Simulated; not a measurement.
Polarisability of the americium ion Am+, [Rn] 5f7 7s1, at imaginary frequency. All-electron calculation, scalar-relativistic Kohn-Sham, LB94 model potential, spin-polarised, spherical densities, finite nucleus; open shells are filled with parallel spins first (spin-orbit coupling, left out, can overturn this in heavy ions); Fermi nuclear charge, rms radius 5.9048 fm. Program: a radial shooting solver on a logarithmic mesh with Libxc functionals. Response by self-consistent Sternheimer equations with the Hartree and adiabatic LDA kernel, the relativistic mass of each level held fixed and spin-orbit coupling left out.

w (hartree),alpha1(iw) (bohr^3)
0.00266,45.21
0.0143,45.01
0.0360,43.88
0.0697,40.66
0.118,34.59
0.186,26.71
0.280,19.37
0.413,13.85
0.605,9.973
0.892,7.057
1.35,4.679
2.12,2.764
3.59,1.377
6.94,0.5171
17.5,0.1153

Static values: alpha1 = 45.22 bohr^3 (6.701 angstrom^3; uncoupled 81.90).

The run behind this took 2.6 s of wall time on one thread (processor not recorded).
